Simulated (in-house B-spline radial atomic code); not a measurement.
Ionising Db⁺ with different functionals

Computed with a radial B-spline atomic code at the basis-set limit: four-component Dirac-Coulomb Hamiltonian, Fermi nucleus of rms radius 5.95995 fm, spin-restricted, spherical fractional occupations for the functionals. The ionisation energy is the difference of two self-consistent energies, [Rn] 5f14 6d2 7s2 → [Rn] 5f14 6d2 7s1, without Breit or QED terms; ε is the level of the shell that loses the electron (mean over j).

Hybrids are left out here: with spherical fractional occupations of an open shell their exact exchange keeps a self-interaction that integer-occupation calculations don't have.

```csv
method,rung,ΔSCF (eV),-ε(7s) (eV)
LDA VWN5,LDA,17.26,13.62
relativistic LDA,LDA,17.20,13.57
LDA PW92,LDA,17.26,13.62
LDA exchange-only,LDA,16.14,12.53
PBE,GGA,16.95,13.36
PBEsol,GGA,17.01,13.42
BLYP,GGA,16.92,13.28
RPBE,GGA,16.82,13.27
PW91,GGA,17.03,13.43
BP86,GGA,17.15,13.54
AM05,GGA,16.95,13.35
OLYP,GGA,16.59,13.05
```

(1) How do they compare with the NIST value?

## Answers

(1) NIST lists 14 eV ± 1.6 (tabulated theory, ground level to ground level). Errors run from +2.14 to +3.26 eV. The correlated functionals all miss on the same side by more than they spread, so the cause is common to them (Breit-QED terms, spin polarisation, the choice among j levels, multiplet and fine-structure energies, or a listed next ion that isn't the cheapest removal here) and closeness doesn't rank the functionals.

Run times: 12 timed runs behind this needed 2.8 to 3 s of wall time each (median 2.8 s), on one thread (processor not recorded).
